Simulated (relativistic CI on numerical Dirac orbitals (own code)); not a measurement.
## Calculated levels, Rn XLVI

Computed by Dirac-Coulomb-Breit CI, orbitals from a KLI potential per configuration, QED by a radiative potential, unscaled Slater integrals (own radial code, finite nucleus).

CI space (outside the closed core [Ar] 3d10): 4s2 4p6 4d5, 4s2 4p6 4d4 4f, 4s2 4p5 4d6, 4s 4p6 4d6, 4s2 4p5 4d5 4f, 4s 4p6 4d5 4f, 4s2 4p6 4d4 5s, 4s2 4p6 4d3 4f 5s, 4s2 4p6 4d4 5p, 4s2 4p6 4d4 5d, 4s2 4p5 4d5 5s, 4p6 4d6 4f, 4s2 4p6 4d4 5f, 4s2 4p6 4d3 5s 5p, 4s 4p6 4d4 4f 5s, 4s2 4p6 4d4 5g, 4s2 4p6 4d4 6s, 4p6 4d7, 4p5 4d8, 4p5 4d7 4f, 4s2 4p6 4d3 5s2, 4s2 4p6 4d2 4f 5s2, 4s2 4p5 4d3 4f 5s2, 4s 4p6 4d3 4f 5s2. Double excitations out of closed p, d and f shells are left out; levels of such configurations are missing from the list, as are those of other unlisted configurations, and high levels can miss mixing partners. These lack a partner that the ground configuration has and come out too high: 4s2 4p5 4d5 5s.

The lowest level is 4s2 4p6 4d5 2D_5/2, with 25 % of that term; Hund's rules for 4s2 4p6 4d5 give 6S with J = 5/2, of which the calculation keeps J, while another term leads.

```
No.  Configuration  Term     J   E (eV)   %  Landé g  jj configuration (%)
  1    4s2 4p6 4d5    2D   5/2    0.000  25    1.274            4d5/2 (97)
  2    4s2 4p6 4d5    6S   5/2   32.848  34    1.335  4d3/2^3 4d5/2^2 (95)
  3    4s2 4p6 4d5    4G   7/2   38.841  32    1.166  4d3/2^3 4d5/2^2 (99)
  4    4s2 4p6 4d5    2H  11/2   39.701  44    1.101  4d3/2^3 4d5/2^2 (98)
  5    4s2 4p6 4d5    4D   3/2   39.870  39    1.150  4d3/2^3 4d5/2^2 (98)
  6    4s2 4p6 4d5    2G   9/2   42.329  33    1.134  4d3/2^3 4d5/2^2 (97)
  7    4s2 4p6 4d5    2D   5/2   44.416  34    1.129  4d3/2^3 4d5/2^2 (96)
  8    4s2 4p6 4d5    4P   1/2   46.329  38    1.761  4d3/2^3 4d5/2^2 (94)
  9    4s2 4p6 4d5    2F   7/2   46.424  40    1.069  4d3/2^3 4d5/2^2 (98)
 10    4s2 4p6 4d5    2D   3/2   56.094  62    0.794  4d3/2^3 4d5/2^2 (93)
 11    4s2 4p6 4d5    6S   5/2   71.392  35    1.319  4d3/2^2 4d5/2^3 (94)
 12    4s2 4p6 4d5    4D   7/2   75.743  52    1.212  4d3/2^2 4d5/2^3 (99)
 13    4s2 4p6 4d5    4G  11/2   76.096  50    1.093  4d3/2^2 4d5/2^3 (99)
 14    4s2 4p6 4d5    4G   9/2   77.138  62    1.145  4d3/2^2 4d5/2^3 (97)
 15    4s2 4p6 4d5    2I  13/2   78.946  99    1.071  4d3/2^2 4d5/2^3 (99)
 16    4s2 4p6 4d5    4D   1/2   79.407  77    0.453  4d3/2^2 4d5/2^3 (98)
 17    4s2 4p6 4d5    2F   5/2   80.891  42    1.019  4d3/2^2 4d5/2^3 (97)
 18    4s2 4p6 4d5    4P   3/2   80.948  53    1.170  4d3/2^2 4d5/2^3 (98)
 19    4s2 4p6 4d5    2H   9/2   84.186  52    1.106  4d3/2^2 4d5/2^3 (99)
 20    4s2 4p6 4d5    2G   7/2   84.923  61    0.986  4d3/2^2 4d5/2^3 (99)
 21    4s2 4p6 4d5    2D   3/2   86.123  83    0.862  4d3/2^2 4d5/2^3 (93)
 22    4s2 4p6 4d5    4F   5/2   86.268  65    1.052  4d3/2^2 4d5/2^3 (98)
 23    4s2 4p6 4d5    4P   1/2   89.721  47    1.764  4d3/2^2 4d5/2^3 (89)
 24    4s2 4p6 4d5    2G   7/2   89.912  47    1.034  4d3/2^2 4d5/2^3 (97)
 25    4s2 4p6 4d5    2G   9/2   93.984  79    1.104  4d3/2^2 4d5/2^3 (98)
 26    4s2 4p6 4d5    2P   3/2  101.501  74    1.185  4d3/2^2 4d5/2^3 (98)
 27    4s2 4p6 4d5    2D   5/2  103.933  79    1.186  4d3/2^2 4d5/2^3 (95)
 28    4s2 4p6 4d5    4P   5/2  115.698  34    1.243    4d3/2 4d5/2^4 (96)
 29    4s2 4p6 4d5    2F   7/2  120.363  28    1.186    4d3/2 4d5/2^4 (99)
 30    4s2 4p6 4d5    2H  11/2  121.325  55    1.074    4d3/2 4d5/2^4 (99)
```

Energies count from the lowest computed level. Filled j subshells are mostly left out of the jj labels.

The mean weight of the leading LS term, summed over parents, in these 30 levels is 52 %, and that of the leading jj configuration (from the same eigenvectors) 97 %, so jj coupling describes them better and the LS labels are nominal.

At this charge energies of transitions that change n are usually good to better than 1 %, and those within a shell (Δn = 0) to a few per cent.

LS names give the leading component of a level, which can be under half, so a name can repeat, a term be missing and a line seem to break the LS rules.

The run behind this took 11 s (wall time) on one thread of AMD EPYC 9R45 (Zen 5). The host was shared with other jobs.
